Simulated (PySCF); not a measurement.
The multiplicity was assumed; other spin states weren't computed. The geometry has D8h symmetry (within 0.05 Å) and had no frequency check at the DFT level, so a distortion to lower symmetry isn't ruled out.

Delta-SCF ions had no search for a lower state. Excitations are Tamm–Dancoff values on a coarser integration grid. The basis has no diffuse functions, so Rydberg states are missing or too high.

cyclo-B8N8 (charge 0, multiplicity 1)

Method: PySCF with CAM-B3LYP-D3(BJ)/def2-SVP.

The HOMO comes out as -8.82 eV, the dipole moment comes out as 0.00 D and the LUMO is -0.38 eV. The HOMO–LUMO gap is 8.44 eV, the S1 excitation (TDA) is 5.44 eV and the S1 oscillator strength is 0.000. The brightest of the four lowest singlets (TDA) is 6.50 eV and the T1 excitation (TDA) is 5.22 eV. The S1–T1 gap (TDA) comes out as 0.22 eV and the vertical ionisation energy (Delta-SCF) is 9.46 eV. The total energy is -636.5705 Ha and the cost is around 19 core-minutes (rough).

Bond lengths (Å): B1–N2 1.314, B1–N16 1.314, N2–B3 1.314, B3–N4 1.314, N4–B5 1.314, B5–N6 1.314, N6–B7 1.314, B7–N8 1.314, N8–B9 1.314, B9–N10 1.314, N10–B11 1.314, B11–N12 1.314, N12–B13 1.314, B13–N14 1.314, N14–B15 1.314, B15–N16 1.314. Angles (°): N2–B1–N16 177.0, B1–N2–B3 137.9, N2–B3–N4 177.0, B3–N4–B5 137.9, N4–B5–N6 177.0, B5–N6–B7 138.0, N6–B7–N8 177.0, B7–N8–B9 138.0, N8–B9–N10 177.0, B9–N10–B11 137.9, N10–B11–N12 177.0, B11–N12–B13 137.9, N12–B13–N14 177.0, B13–N14–B15 138.0, N14–B15–N16 177.0, B1–N16–B15 138.0.
